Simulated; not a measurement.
Total energies of [(Me)3Zr]2NH (C6H19NZr2) from the program at PBE0-D4/def2-TZVP, gas phase (1 Eh = 27.2114 eV = 2625.5 kJ/mol). The reference geometry is relaxed at PBE-D4/def2-SVP.

```xyz
28

Zr    0.980   -1.456    0.495
C     1.414    0.086    2.042
C     2.648   -1.435   -0.991
C     0.846   -3.507    1.356
N    -0.746   -0.891   -0.440
Zr   -1.320    1.058   -0.666
C    -2.804    1.281   -2.317
C     0.518    2.248   -1.076
C    -2.230    1.800    1.233
H     2.390    0.571    1.807
H     0.654    0.895    2.121
H     1.504   -0.381    3.051
H     3.622   -1.332   -0.455
H     2.683   -2.396   -1.555
H     2.589   -0.613   -1.739
H     0.838   -3.472    2.470
H    -0.054   -4.078    1.034
H     1.740   -4.098    1.047
H    -1.373   -1.628   -0.809
H    -3.528    2.093   -2.071
H    -2.302    1.558   -3.273
H    -3.397    0.358   -2.506
H     0.583    3.099   -0.359
H     0.470    2.676   -2.105
H     1.471    1.678   -0.999
H    -3.253    2.194    1.029
H    -2.317    1.042    2.042
H    -1.627    2.648    1.634
```

```tsv
state	geometry	energy (Eh)
charge 0 singlet	reference	-388.73479
charge 1 doublet	reference	-388.41895
charge -1 doublet	reference	-388.73137
free Zr atom (triplet)	–	-46.88229
free C atom (triplet)	–	-37.80537
free N atom (quartet)	–	-54.54382
free H atom (doublet)	–	-0.50104
```

In the def2 sets Zr takes a core potential; there is no spin–orbit coupling.

Task: Work out the vertical ionisation energy to the doublet.

Result: E(charge 1 doublet) − E(charge 0 singlet) = -388.41895 − (-388.73479) = 0.31584 Eh = 8.59 eV. For comparison, −ε of the highest occupied level is 7.18 eV at this level, 1.41 eV less.

Task: Work out the vertical electron affinity, to the doublet.

Result: E(charge 0 singlet) − E(charge -1 doublet) = -388.73479 − (-388.73137) = -0.00342 Eh = -0.09 eV; so near zero that its sign isn't settled. The basis lacks diffuse functions, which makes affinities too small.

Task: Give the fundamental gap IE − EA, the Mulliken electronegativity (IE + EA)/2 and the hardness (IE − EA)/2.

Result: From the values in Eh: IE − EA = 0.31584 − (-0.00342) = 0.31926 Eh = 8.69 eV; (IE + EA)/2 = 4.25 eV; (IE − EA)/2 = 4.34 eV. The HOMO–LUMO gap of the same run is 6.02 eV, 2.67 eV smaller than the fundamental gap.

Task: What is the binding energy per atom against free atoms?

Result: Atoms: 2 × (-46.88229) + 6 × (-37.80537) + 1 × (-54.54382) + 19 × (-0.50104) = -384.66038 Eh. Binding: -384.66038 − (-388.73479) = 4.07441 Eh = 110.87 eV, or 3.96 eV for each of 28 atoms (no zero-point energy, no counterpoise term).

At PBE0-D4/def2-TZVP the highest occupied level of the charge -1 doublet lies above zero (up to 1.46 eV). Energy differences put its binding near zero (-0.09 eV; vertical, to the charge 0 singlet, at PBE0-D4/def2-TZVP), which leaves it undecided.

Time and hardware: 3 timed runs behind this (PBE0-D4/def2-TZVP single point; inputs of 28 atoms) took 19 s to 4.3 min of wall time each, on 4 threads of Arm Neoverse V2. Launch command: `dft run in.yaml --threads 4 --pin off --events-out ev --progress --plain --max-ram 6963MiB`. The hosts were shared, so the times are rough. The program was a development build.
